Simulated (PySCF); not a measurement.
Unknown compound

An unknown has the formula C4H9NOSi. Its calculated NMR data are:

¹H NMR (400 MHz, computed): δ 8.72 (m, 1H), 8.64 (m, 1H), 5.20 (s, 2H), 4.95 (m, 1H), 4.88 (m, 1H), 3.66 (s, 3H).

¹³C{¹H} NMR (computed): δ 172.6, 170.4, 100.4, 55.6.

[PySCF: GFN2-xTB structure; NMR shieldings at PBE0/pcSseg-1/GIAO; relativity neglected; one conformer; no solvent; one averaged value for each set of equivalent atoms]

Shifts are taken against calculated references (same method and geometry level): TMS for ¹H and ¹³C.

Task: Which of these isomers gave the spectra?
A. CN[Si@@H]1C=CCO1
B. O[SiH2]/N=C\C1CC1
C. C=C[SiH2]NC(C)=O
D. C=N[SiH2]C(=C)OC
E. CC(=O)[SiH]1CNC1

Result: D. 

Rings plus π bonds: 2 (no ring in the answer). 4 carbon signals for 4 carbons: no two carbons are equivalent. Carbon types of the structure: 1 × C, 2 × CH2, 1 × CH3, leaving 2 H on heteroatoms. δC 172.6: alkene carbon bearing oxygen; an sp2 carbon further deshielded by the attached heteroatom. δC 170.4: C=N carbon. δC 100.4: β carbon of an enol-ether or enamine type C=C; the O or N lone pair pushes π density onto this β carbon and shields it. δH 8.72, 8.64: hydrogen on a C=N carbon. δH 4.95, 4.88: hydrogen on a β carbon of an enol-ether or enamine type C=C; lone-pair donation from O or N shields it, upfield of ordinary alkene protons.

The others: CN[Si@@H]1C=CCO1 has carbons computed at 159.5, 134.0, 75.0, 28.3, with a different DEPT pattern; C=C[SiH2]NC(C)=O would give 5 signals for carbon-bound and other non-exchanging H, not 6; O[SiH2]/N=C\C1CC1 would give 3 carbon signals, not 4; CC(=O)[SiH]1CNC1 would give 3 carbon signals, not 4.

Shifts are as computed. Against solution values, carbons near 30 ppm lie about +3 ppm off and those near 130 ppm about +5 ppm. Of 1309 compounds with measured shifts, 239 miss one by over three times the rms of a fit or turn the order of signals round; such compounds aren't used in these exercises. Multiplicities follow the n + 1 count of equivalent neighbours, as no J values were calculated; m marks all less simple cases, F and P coupling included.

Cost: 5 timed runs behind this (PBE0/pcSseg-1 NMR shielding; inputs of 16 atoms) took 21 to 55 s of wall time each (median 43 s), on one thread of Arm Neoverse N1 or Arm Neoverse V2. The hosts were shared with other jobs, which can slow a run.
